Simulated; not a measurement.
Effect of the nuclear size on the thorium ion Th3+, [Rn] 5f1. Calculated with a radial shooting solver on a logarithmic mesh with Libxc functionals: Dirac Kohn-Sham, LDA (Slater exchange, Perdew-Wang correlation), spin-unpolarised, spherical densities, finite nucleus; open shells are shared between the two j in proportion to 2j + 1; Fermi nuclear charge, rms radius 5.7848 fm. The rms radius is varied about that value; shifts are against it.

| rms radius (fm) | total energy shift (eV) | density at nucleus (e/bohr^3) | 1s1/2 shift (meV) | 2s1/2 shift (meV) | 5p1/2 shift (meV) | 6s1/2 shift (meV) | 5f7/2 shift (meV) | 7s1/2 (empty) shift (meV) |
|---|---|---|---|---|---|---|---|---|
| 5.1195 | -65.0 | 5.546e+06 | -25300 | -4180 | -1.57 | -12.3 | 1.33 | -2.66 |
| 5.4435 | -33.8 | 5.366e+06 | -13200 | -2170 | -0.817 | -6.39 | 0.692 | -1.39 |
| 5.7848 | 0 | 5.194e+06 | 0.000 | 0.000 | 0.000 | 0.000 | 0.000 | 0.000 |
| 6.0046 | 22.3 | 5.091e+06 | 8680 | 1430 | 0.542 | 4.21 | -0.456 | 0.913 |
| 6.8145 | 108 | 4.755e+06 | 41900 | 6910 | 2.64 | 20.3 | -2.20 | 4.41 |

Slopes of the eigenvalues against <r^2> in GHz/fm^2, as finite differences over the two radii next to the reference (eigenvalue slopes, not the field-shift constants of lines): 1s1/2 823000, 2s1/2 136000, 5p1/2 51.2, 6s1/2 399, 5f7/2 -43.2, 7s1/2 (empty) 86.5.

Cost: 5 timed runs behind this needed 0.3 to 0.31 s of wall time each (median 0.31 s), on one thread (processor not recorded).
